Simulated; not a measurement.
Reactions of CH₈ClNSi₂, SMILES `C[SiH2]N[SiH2]Cl`.

Program: an electronic-structure code. Geometries: PBE0-D4/def2-TZVP. ΔE: electronic, gas phase. CCSD(T)/CBS adds triple-zeta CCSD(T) − MP2 to the extrapolated MP2 energy (def2 sets, frozen cores). This one scheme is used for every species. Functionals use def2-TZVPP. One conformer a species, not always the lowest.

| reaction | HF/CBS(def2) (eV) | PBE0-D4 (eV) | r2SCAN-D4 (eV) | CCSD(T)/CBS(def2) (eV) |
| --- | --- | --- | --- | --- |
| `C[SiH2]N[SiH2]Cl` + `CN[SiH2]O` → `CN([SiH2]O)[SiH2]Cl` + `C[SiH2]N` | 0.18 | 0.11 | 0.10 | 0.10 |
| `C[SiH2]N[SiH2]Cl` + `O[SiH2][SiH3]` → `O[SiH2][SiH2][SiH2]Cl` + `C[SiH2]N` | 0.90 | 0.62 | 0.69 | 0.75 |
| `C[SiH2]N[SiH2]Cl` + `C=C=N` → `C=C=N[SiH2]Cl` + `C[SiH2]N` | -0.02 | 0.06 | 0.04 | 0.07 |
| `C[SiH2]N[SiH2]Cl` + `[CH3][Al]([SiH3])[Cl]` → `[SiH3]N[SiH2]Cl` + `C[SiH2][Al]([CH3])[Cl]` | 0.12 | 0.15 | 0.16 | 0.14 |
| `C[SiH2]N[SiH2]Cl` + `NCF` → `FCN[SiH2]Cl` + `C[SiH2]N` | 0.22 | 0.26 | 0.25 | 0.25 |
| `C[SiH2]N[SiH2]Cl` + `NO` → `CON` + `[SiH3]N[SiH2]Cl` | 0.74 | 0.92 | 0.90 | 0.92 |

Largest T1 diagnostic: 0.015, for `C=C=N`.

Wall times of runs on species here: PBE0-D4/def2-TZVP vibrational analysis (11 runs), 9 s to 4.1 min each. They ran on 2 to 4 threads of various AMD EPYC and Arm Neoverse processors (where recorded). Some shared hosts; development build.
